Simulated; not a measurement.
`C[Si](F)(F)F` + `[OH]`• → `[CH2][Si](F)(F)F`• + H₂O  (hydrogen abstraction from a C–H bond)

Computed with an electronic-structure code on PBE0-D4/def2-TZVP structures; ΔE is electronic, products minus reactants. CCSD(T)/CBS is the MP2 limit (def2-TZVPP, def2-QZVPP) plus CCSD(T) − MP2 in def2-TZVPP, frozen cores. This one scheme is used for every species. Functionals use def2-TZVPP. B3LYP here is the variant with VWN-RPA as its local correlation; programs differ in this. Open shells (•) are unrestricted, without spin–orbit coupling.

Question: Is it downhill or uphill in electronic energy at CCSD(T)/CBS, and by how much? (Estimate.)

Answer: The calculation gave: Downhill: ΔE = -67.3 kJ/mol.

Question: What do these levels give: r2SCANh-D4, BHLYP-D4, ωB97M-V, B2PLYP, PBE, revPBE, B3LYP, LC-ωPBE, CCSD(T)/def2-SVP, HF/def2-QZVPP, MP2/CBS(def2), CCSD/CBS(def2)? (Estimate.)

Answer: The calculation gave: r2SCANh-D4 -60.8, BHLYP-D4 -45.3, ωB97M-V -56.9, B2PLYP -60.9, PBE -68.2, revPBE -63.9, B3LYP -59.2, LC-ωPBE -62.9, CCSD(T)/def2-SVP -41.2, HF/def2-QZVPP -22.0, MP2/CBS(def2) -82.8, CCSD/CBS(def2) -65.2 kJ/mol.

Largest T1 diagnostic among the species: 0.012.

From PBE to PBE0 (25 % exact exchange), in def2-TZVPP and without D4, ΔE moves by +9.6 kJ/mol. In def2-TZVPP, CCSD(T) changes the Hartree–Fock value by −38.2 kJ/mol (the triples alone add −2.1 kJ/mol) and MP2 changes it by −53.7 kJ/mol.

Wall-clock times of runs on species here (2 to 8 atoms): LC-wPBE/def2-TZVPP single point, 0.4 s on 2 threads; PBE0-D4/def2-TZVP vibrational analysis (4 runs), 0.8 to 79 s each on 2 to 4 threads. They ran on AMD EPYC 7R13 or Arm Neoverse V1 (where recorded). Some hosts were shared with other jobs. The program was a development build.
